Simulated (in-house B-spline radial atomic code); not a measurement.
Response and correlation along the 32-electron series, closed shell [Ar] 3d10 4s2 (4p1/2)2; the second-order energy is extrapolated in partial waves. Computed with a B-spline radial code for spherical atoms: relativistic RPA and second-order many-body perturbation theory on Dirac-Hartree-Fock.

Closed in jj coupling only.

For ions that NIST doesn't list, the configuration is carried over from the isoelectronic series.

```tsv
ion	Z	dipole polarisability (bohr³)	quadrupole polarisability (bohr⁵)	ratio of RPA to uncoupled dipole	second order correlation energy (Eh)	C6 of two such ions (Eh bohr⁶)
Fl82+	114	0.0016428	7.1974e-05	0.97779	-2.1959	0.00013088
Mc83+	115	?	?	?	?	?
Lv84+	116	0.0014263	5.8919e-05	0.97803	-2.2184	0.00010847
Ts85+	117	?	?	?	?	?
Og86+	118	0.0012375	4.8204e-05	0.9783	-2.2437	8.9858e-05
```

Q: Fill in the row of Mc83+.

A: dipole polarisability (bohr³): 0.0015308; quadrupole polarisability (bohr⁵): 6.512e-05; ratio of RPA to uncoupled dipole: 0.97791; second order correlation energy (Eh): -2.207; C6 of two such ions (Eh bohr⁶): 0.00011915.

Q: Fill in the row of Ts85+.

A: dipole polarisability (bohr³): 0.0013287; quadrupole polarisability (bohr⁵): 5.3298e-05; ratio of RPA to uncoupled dipole: 0.97816; second order correlation energy (Eh): -2.2306; C6 of two such ions (Eh bohr⁶): 9.8735e-05.

Q: How fast does the dipole polarisability fall along the series?

A: From 0.001643 to 0.001237 bohr³; a fit of its logarithm against log Z from Z = 114 to 118 has slope -8.21.

Cost: 5 timed runs behind this needed 3.7 to 14 s of wall time each (median 3.8 s), on one thread (processor not recorded).
